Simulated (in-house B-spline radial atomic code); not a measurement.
Am V (Am4+): [Rn] 5f5

All numbers are computed (Dirac-Kohn-Sham B97-1, spherical fractional occupations; Fermi nucleus of rms radius 5.9048 fm) with a radial B-spline atomic code at the basis-set limit, not measured.

Screening seen three ways: the hydrogenic charge with the same mean radius, Z_r = [3n² - l(l+1)]/(2<r>), the one with the same energy, Z_e = n√(-2ε), and Slater's rules. Values are occupation-weighted means over j. An effective charge above Z reflects the relativistic contraction of the inner shells.

```csv
shell,electrons,ε (eV),<r> (bohr),Z_r,Z_e,Slater
1s,2,-125290,0.01302,115.22,95.96,94.70
2s,2,-23768,0.05379,111.54,83.59,90.85
2p,6,-19967,0.05044,99.13,76.62,90.85
3s,2,-6114,0.1402,96.28,63.60,83.75
3p,6,-5044.8,0.1442,86.71,57.77,83.75
3d,10,-3981,0.1329,79.00,51.32,73.85
4s,2,-1629.2,0.3039,78.98,43.77,67.25
4p,6,-1273.5,0.3262,70.51,38.70,67.25
4d,10,-878.64,0.3405,61.67,32.14,55.85
4f,14,-492.81,0.3341,53.87,24.07,44.45
5s,2,-404.32,0.6271,59.80,27.26,37.35
5p,6,-289.97,0.7015,52.03,23.08,37.35
5d,10,-159.21,0.8214,42.00,17.10,23.85
6s,2,-94.602,1.355,39.85,15.82,13.00
6p,6,-64.741,1.619,32.74,13.09,13.00
5f,5,-43.645,1.195,26.36,8.96,15.60
```

The least bound orbital is 5f7/2 at -43.07 eV, while the most diffuse is 6p3/2 (<r> = 1.686 bohr against 1.206 bohr): energy order and size order differ.

Spin-orbit splittings of the orbital energies (j = l + 1/2 above j = l - 1/2 when positive): 2p 4494 eV, 3p 1046 eV, 3d 208.2 eV, 4p 278.1 eV, 4d 50.7 eV, 4f 13.55 eV, 5p 68.7 eV, 5d 10.37 eV, 6p 12.58 eV, 5f 1.347 eV.

For the 1s electron the small component carries 13.7 % of the norm, the zero-frequency Breit interaction raises the level by 572.3 eV, self-energy by 399.7 eV, and vacuum polarisation lowers it by 104.5 eV.

The density falls to 0.001 bohr⁻³ at 3.333 bohr; Σ<r²> = 46.601 bohr² gives, by the non-relativistic formula and without the paramagnetism of open shells, a Langevin diamagnetic susceptibility of -36.91×10⁻⁶ cm³/mol.

Caution: exact exchange at fractional occupations of open shells leaves self-interaction of up to several eV.

Time and hardware: the calculation behind this needed 4 s of wall time on one thread (processor not recorded).
